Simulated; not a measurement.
Consider the cleavage of the Si–Si bond: `C[SiH](O)[SiH](O)O` + `N[SiH](Cl)Cl` → `O[SiH](O)N[SiH](Cl)Cl` + `C[SiH2]O`.

Program: an electronic-structure code. Geometries: PBE0-D4/def2-TZVP. ΔE: electronic, gas phase. CCSD(T)/CBS is the MP2 limit (def2-TZVPP, def2-QZVPP) plus CCSD(T) − MP2 in def2-TZVPP, frozen cores. This one scheme is used for every species. DFT in def2-TZVPP. One conformer a species, not always the lowest.

`C[SiH](O)[SiH](O)O`:

```xyz
14

C     1.789   -0.963   -0.784
Si    0.169   -0.843    0.140
O     0.405   -0.619    1.776
Si   -1.051    1.105   -0.339
O    -2.635    0.663   -0.435
O    -0.729    2.155    0.891
H     2.392   -0.063   -0.645
H     1.602   -1.083   -1.855
H     2.375   -1.824   -0.452
H    -0.596   -2.104   -0.093
H     0.759   -1.348    2.288
H    -0.675    1.851   -1.571
H    -3.274    1.344   -0.651
H    -0.530    1.732    1.731
```

`N[SiH](Cl)Cl`:

Z-matrix (Å, degrees):
```
Si
Cl 1 2.041
Cl 1 2.056 2 107.0
N 1 1.692 2 107.5 3 124.1
H 1 1.472 2 110.9 3 -115.5
H 4 1.007 1 120.6 2 -43.0
H 4 1.008 1 120.1 2 169.5
```

`O[SiH](O)N[SiH](Cl)Cl`:

Z-matrix (Å, degrees):
```
Si
O 1 1.638
N 1 1.726 2 115.2
O 1 1.633 2 106.2 3 114.7
H 1 1.479 2 109.3 3 -122.3
H 2 0.959 1 117.6 3 70.6
Si 3 1.694 1 129.2 2 -76.2
H 3 1.013 1 114.1 2 95.2
H 4 0.958 1 116.6 2 28.4
Cl 7 2.044 3 110.2 1 135.8
Cl 7 2.054 3 107.2 1 16.0
H 7 1.472 3 116.2 1 -103.1
```

`C[SiH2]O`:

Z-matrix (Å, degrees):
```
C
Si 1 1.863
H 1 1.093 2 111.0
H 1 1.094 2 110.2 3 119.8
H 1 1.093 2 111.5 3 -120.7
O 2 1.652 1 112.6 3 57.7
H 2 1.492 1 108.9 3 -179.5
H 2 1.483 1 110.6 3 -59.4
H 6 0.957 2 117.7 1 68.6
```

```json
{"level": "PBE0-D4", "ΔE (kcal/mol)": "-20.6"}
{"level": "ωB97M-V", "ΔE (kcal/mol)": "-24.4"}
{"level": "r2SCAN", "ΔE (kcal/mol)": "-22.7"}
{"level": "PBE0", "ΔE (kcal/mol)": "-20.0"}
{"level": "HF/def2-TZVPP", "ΔE (kcal/mol)": "-27.5"}
{"level": "MP2/def2-TZVPP", "ΔE (kcal/mol)": "-25.9"}
{"level": "HF/def2-QZVPP", "ΔE (kcal/mol)": "-27.9"}
{"level": "HF/CBS(def2)", "ΔE (kcal/mol)": "-27.9"}
```

(1) What does CCSD(T)/CBS give? (Estimate.)

Largest T1 diagnostic among the species: 0.012.

## Answers

(1) The calculation gave: -24.1 kcal/mol. The listed levels differ from it by 3.5, -0.3, 1.4, 4.1, -3.4, -1.8, -3.8, -3.8 kcal/mol.

From PBE to PBE0 (25 % exact exchange), in def2-TZVPP and without D4, ΔE moves by −2.5 kcal/mol. The D4 term adds −1.0 kcal/mol with B3LYP and −0.5 kcal/mol with PBE0; it sums over pairs of atoms, weighted by their polarisabilities, and B3LYP, whose exchange is more repulsive, gets the larger term.

B3LYP here is the variant with VWN-RPA as its local correlation; programs differ in this.

CCSD(T)/CBS has its own doubt, a few kJ/mol and more with outer-core shells, so smaller differences from it don't rank the levels.

Wall times of runs on species here (7 to 14 atoms): PBE0-D4/def2-TZVPP single point (4 runs), 2.6 to 4.7 s each on 2 threads, plus one NVIDIA H100 GPU for 2 of the runs; MP2/def2-QZVPP single point (3 runs), 4.6 to 14 s each on 2 threads, plus one NVIDIA H100 GPU for 2 of the runs; CCSD(T)/def2-TZVPP single point (4 runs), 4.2 to 56 s each on 2 threads, plus one NVIDIA H100 GPU for 3 of the runs; CCSD(T)/def2-QZVPP single point, 12 s on one NVIDIA H100 GPU, with 2 threads; PBE0-D4/def2-TZVP relaxation (4 runs), 23 to 76 s each on 2 threads, plus one NVIDIA H100 GPU for 2 of the runs; PBE0-D4/def2-TZVP vibrational analysis (2 runs), 90 s to 2.1 min each on 2 threads. The processor was AMD EPYC 7R13 (where recorded). Some hosts and some GPUs were shared with other jobs. The program was a development build.
